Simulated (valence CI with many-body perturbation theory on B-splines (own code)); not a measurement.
**Cm47+: calculated level list**

Computed by configuration interaction combined with many-body perturbation theory (CI+MBPT): three valence electrons over a frozen Dirac-Fock core [Kr] 4d10, radial functions for each j: 8 s, 8 p, 9 d, 9 f, 6 g, 3 h, 2 i, with the one-electron correlation potential Σ1 (screened to all orders), the two-electron term Σ2, the three-electron term Σ3, Breit, model QED; selected single and double excitations, second order for the rest, scaled by the run's own slope (own B-spline code, finite nucleus).

The last digits are not significant, and no measured levels were compared; by estimate large intervals hold to a few tenths of a per cent, small ones and those within an open d or f shell to about a per cent. Core correlation moves these levels by up to 6800 cm⁻¹, and in measured spectra 5 to 20 % of such shifts remained as error; rates that hang on mixing are uncertain with them. Only levels of the ground parity were solved; by the run's estimate the other parity begins above the list, which can be wrong where configurations are misplaced.

Levels 1 to 41 of 41, with energies above the lowest level, (4f5/2^3) J=9/2. "Leading %" is the weight of the configuration and term that name the level; weights of strongly mixed levels are sums over their largest components and can fall short. In the jj column 3d3/2^4 stands for four electrons in 3d with j = 3/2. Lifetimes count E1, E2, E3, M1 and M2 decay at the calculated energies, and are blank where another channel may lead or the interval is too uncertain; long ones can be off by a factor of two.

```tsv
No.	Configuration	Term	J	E (eV)	Leading %	g	Lifetime	Leading jj
1	4f³	⁴I°	9/2	0.000	61	0.807		4f5/2^3 (97 %)
2	4f³	²D°	3/2	7.696	42	0.789		4f5/2^3 (97 %)
3	4f³	⁴G°	5/2	12.583	44	0.795	17.5 ms	4f5/2^3 (95 %)
4	4f³	⁴I°	11/2	16.774	87	0.975	13.4 μs	4f5/2^2 4f7/2 (99 %)
5	4f³	²G°	9/2	20.898	35	0.994	20.8 μs	4f5/2^2 4f7/2 (97 %)
6	4f³	²K°	13/2	23.386	51	1.008	385 μs	4f5/2^2 4f7/2 (92 %)
7	4f³	⁴F°	5/2	23.735	65	0.988	25.4 μs	4f5/2^2 4f7/2 (98 %)
8	4f³	⁴S°	3/2	24.010	38	1.284	27.4 μs	4f5/2^2 4f7/2 (98 %)
9	4f³	²G°	7/2	24.153	54	0.991	83.8 μs	4f5/2^2 4f7/2 (99 %)
10	4f³	²K°	15/2	27.100	43	1.028	3.97 ms	4f5/2^2 4f7/2 (93 %)
11	4f³	⁴G°	7/2	27.523	61	1.060	21.1 μs	4f5/2^2 4f7/2 (96 %)
12	4f³	⁴D°	1/2	29.973	62	0.243	26.9 μs	4f5/2^2 4f7/2 (99 %)
13	4f³	⁴D°	5/2	30.070	39	1.097	20.7 μs	4f5/2^2 4f7/2 (97 %)
14	4f³	⁴D°	3/2	30.119	43	1.048	56.2 μs	4f5/2^2 4f7/2 (95 %)
15	4f³	²I°	11/2	30.294	42	1.041	239 μs	4f5/2^2 4f7/2 (96 %)
16	4f³	²H°	9/2	32.655	35	1.079	244 μs	4f5/2^2 4f7/2 (84 %)
17	4f³	⁴I°	13/2	37.030	61	1.038	8.21 μs	4f5/2 4f7/2^2 (93 %)
18	4f³	²H°	9/2	40.858	41	1.070	9.55 μs	4f5/2 4f7/2^2 (97 %)
19	4f³	⁴F°	7/2	41.711	48	1.100	12.0 μs	4f5/2 4f7/2^2 (89 %)
20	4f³	⁴I°	15/2	41.748	51	1.073	18.1 μs	4f5/2 4f7/2^2 (84 %)
21	4f³	²H°	11/2	42.118	69	1.086	16.8 μs	4f5/2 4f7/2^2 (94 %)
22	4f³	⁴S°	3/2	43.311	38	1.273	10.5 μs	4f5/2 4f7/2^2 (97 %)
23	4f³	⁴D°	7/2	43.941	54	1.236	34.9 μs	4f5/2^2 4f7/2 (60 %)
24	4f³	²D°	5/2	45.586	69	1.171	16.1 μs	4f5/2 4f7/2^2 (98 %)
25	4f³	⁴G°	9/2	46.080	40	1.083	11.9 μs	4f5/2 4f7/2^2 (92 %)
26	4f³	⁴G°	11/2	47.588	38	1.093	19.9 μs	4f5/2 4f7/2^2 (96 %)
27	4f³	²P°	1/2	47.608	62	0.406	17.3 μs	4f5/2 4f7/2^2 (99 %)
28	4f³	²I°	13/2	48.474	87	1.051	28.5 μs	4f5/2 4f7/2^2 (99 %)
29	4f³	²L°	17/2	49.413	100	1.052	31.2 μs	4f5/2 4f7/2^2 (100 %)
30	4f³	²D°	3/2	49.810	46	1.002		4f5/2 4f7/2^2 (97 %)
31	4f³	²F°	5/2	51.334	49	0.982	6.95 μs	4f5/2 4f7/2^2 (98 %)
32	4f³	²F°	7/2	54.687	40	1.106	16.4 μs	4f5/2 4f7/2^2 (70 %)
33	4f³	²G°	9/2	55.885	77	1.088		4f5/2 4f7/2^2 (82 %)
34	4f³	²F°	7/2	58.366	53	1.066	19.6 μs	4f5/2 4f7/2^2 (89 %)
35	4f³	²K°	15/2	58.848	52	1.086		4f7/2^3 (91 %)
36	4f³	²G°	9/2	62.384	52	1.102		4f7/2^3 (86 %)
37	4f³	²H°	11/2	64.889	52	1.114		4f7/2^3 (95 %)
38	4f³	²D°	3/2	65.079	45	1.096		4f7/2^3 (98 %)
39	4f³	²D°	5/2	65.346	48	1.067		4f5/2 4f7/2^2 (57 %)
40	4f³	²F°	5/2	76.560	78	0.936		4f7/2^3 (57 %)
41	4f³	²F°	7/2	78.954	66	1.107	4.92 μs	4f7/2^3 (87 %)
```

The ionisation energy to 4f² ³H4 of the next ion comes out as 2430.1 eV (NIST: 2410 ± 120 eV (theoretical)). All 41 levels together are meant to be complete up to 82.111 eV.

Time and hardware: the run behind this took 77 s on one thread of Intel Xeon at 2.3 GHz. The host was shared with other jobs, which can slow a run.
